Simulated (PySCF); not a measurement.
Dipole moment (D) of eight compounds of closed-shell metals: PBE beside M06-2X, computed with PySCF for isolated molecules in the bases named; differences from unrounded values. The eight are the first of their class met in an unordered collection, after screening for sound electronic states; none was chosen by its value, except that the dipole had to exceed 0.05 D. Each molecule has one DFT geometry for both levels.

```json
[
 {"molecule": "C2H5ClZn, SMILES C[CH2][Zn][Cl]", "basis": "def2-TZVP", "M06-2X": "2.68", "PBE": "2.73", "difference": "0.04"},
 {"molecule": "Al(H)2(F)(OMe2) (C2H8AlFO), SMILES COC.[F][AlH2] (of its parts, which are bonded in the computed structure), neutral, multiplicity 1", "basis": "def2-TZVP", "M06-2X": "5.56", "PBE": "5.34", "difference": "-0.22"},
 {"molecule": "Zn(F)(GeH3) (FGeH₃Zn), SMILES [F][Zn][GeH3]", "basis": "def2-TZVPD", "M06-2X": "2.43", "PBE": "2.39", "difference": "-0.04"},
 {"molecule": "Ga(F)(Et)(OH) (C2H6FGaO), SMILES C[CH2][Ga]([OH])[F]", "basis": "def2-TZVP", "M06-2X": "4.29", "PBE": "4.08", "difference": "-0.21"},
 {"molecule": "Mg(F)(iPr) (C3H7FMg), SMILES C[CH]([Mg][F])C", "basis": "def2-TZVP", "M06-2X": "2.38", "PBE": "2.28", "difference": "-0.10"},
 {"molecule": "Ga(PH2)3 (GaH6P3), SMILES [PH2][Ga]([PH2])[PH2]", "basis": "def2-TZVP", "M06-2X": "0.60", "PBE": "0.57", "difference": "-0.02"},
 {"molecule": "AlFH4O3Si, SMILES [OH][Al]([O][SiH2]F)[OH]", "basis": "def2-TZVP", "M06-2X": "1.90", "PBE": "1.90", "difference": "0.00"},
 {"molecule": "Al(OH)(OMe)(NH2) (CH6AlNO2), SMILES C[O][Al]([NH2])[OH]", "basis": "def2-TZVP", "M06-2X": "1.70", "PBE": "1.70", "difference": "0.00"}
]
```

PBE lies below M06-2X in 5 and above it in 1 of the eight; the mean signed difference is -0.07 and the largest -0.22 D.
